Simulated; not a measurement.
Calculated with an electronic-structure code (gas phase, PBE0-D4/def2-TZVP geometries, no zero-point term in ΔE). CCSD(T)/CBS adds triple-zeta CCSD(T) − MP2 to the extrapolated MP2 energy (def2 sets, frozen cores). This one scheme is used for every species. Double bonds are as drawn, so ΔE can hold a change between cis and trans. DFT in def2-TZVPP. Each species was taken in one conformer, which may not be the lowest.

Reaction (redistribution): `CB(O)[SiH3]` + `O/C=C/[SiH2]O` → `O[SiH2]/C=C/[SiH3]` + `CB(O)O`

`CB(O)[SiH3]`:

Cartesian coordinates in Å:
```
C -1.412 0.123 0.855
B 0.096 -0.125 0.527
O 0.911 -0.497 1.549
Si 0.845 0.095 -1.362
H -1.701 1.145 0.584
H -2.050 -0.530 0.248
H -1.648 -0.039 1.909
H 1.826 -0.634 1.290
H 2.308 -0.206 -1.408
H 0.657 1.487 -1.864
H 0.168 -0.818 -2.327
```

`O/C=C/[SiH2]O`:

Cartesian coordinates in Å:
```
O -0.395 -2.115 -1.523
C 0.050 -1.100 -0.759
C -0.621 -0.005 -0.396
Si 0.143 1.292 0.668
O 1.543 0.746 1.355
H -1.301 -1.933 -1.795
H 1.076 -1.280 -0.451
H -1.648 0.114 -0.742
H -0.845 1.704 1.707
H 0.540 2.495 -0.105
H 1.457 0.084 2.042
```

`O[SiH2]/C=C/[SiH3]`:

Cartesian coordinates in Å:
```
O 1.798 1.949 0.670
Si 0.624 1.254 1.594
C -0.324 -0.023 0.626
C -0.134 -0.237 -0.681
Si -1.067 -1.511 -1.670
H 2.594 1.440 0.510
H -0.271 2.358 2.020
H 1.206 0.602 2.802
H -1.068 -0.626 1.150
H 0.607 0.377 -1.197
H -0.129 -2.492 -2.280
H -1.826 -0.867 -2.776
H -2.011 -2.224 -0.769
```

`CB(O)O`:

Cartesian coordinates in Å:
```
C -1.034 0.380 0.575
B 0.257 -0.117 -0.159
O 1.105 -0.959 0.511
O 0.497 0.326 -1.433
H -1.394 -0.347 1.304
H -0.806 1.299 1.127
H -1.835 0.619 -0.126
H 1.897 -1.217 0.034
H 1.313 0.016 -1.833
```

CCSD(T)/CBS gives -193.1 kJ/mol.

Another level gave -193.9 kJ/mol. Which?
A. HF/def2-TZVPP
B. CCSD/def2-TZVPP
C. r2SCAN-D4/def2-TZVPP
D. PBE0-D4/def2-TZVPP

B. CCSD/def2-TZVPP -193.9, HF/def2-TZVPP -203.0, r2SCAN-D4 -178.6, PBE0-D4 -173.8 kJ/mol.

Largest T1 diagnostic among the species: 0.013.

From PBE to PBE0 (25 % exact exchange), in def2-TZVPP and without D4, ΔE moves by −9.7 kJ/mol. In def2-TZVPP, CCSD(T) changes the Hartree–Fock value by +11.8 kJ/mol (the triples alone add +2.6 kJ/mol) and MP2 changes it by +3.9 kJ/mol.

CCSD(T)/CBS has its own doubt, a few kJ/mol and more with outer-core shells, so smaller differences from it don't rank the levels.

Wall-clock times of runs on species here (9 to 13 atoms): PBE0-D4/def2-TZVPP single point (4 runs), 2.6 to 3.8 s each on 2 to 4 threads; r2SCAN-D4/def2-TZVPP single point (4 runs), 4.3 to 6 s each on 2 to 4 threads; PBE0-D4/def2-TZVP relaxation (4 runs), 27 to 83 s each on 2 to 4 threads; PBE0-D4/def2-TZVP vibrational analysis (3 runs), 2.9 to 3.3 min each on 2 to 4 threads; CCSD(T)/def2-TZVPP single point (4 runs), 4.2 s to 4.9 min each on 2 to 4 threads, plus one NVIDIA H100 GPU for one of the runs. They ran on Arm Neoverse V1 or Intel Xeon Platinum 8259CL (where recorded). Some hosts and some GPUs were shared, and the program was a development build.
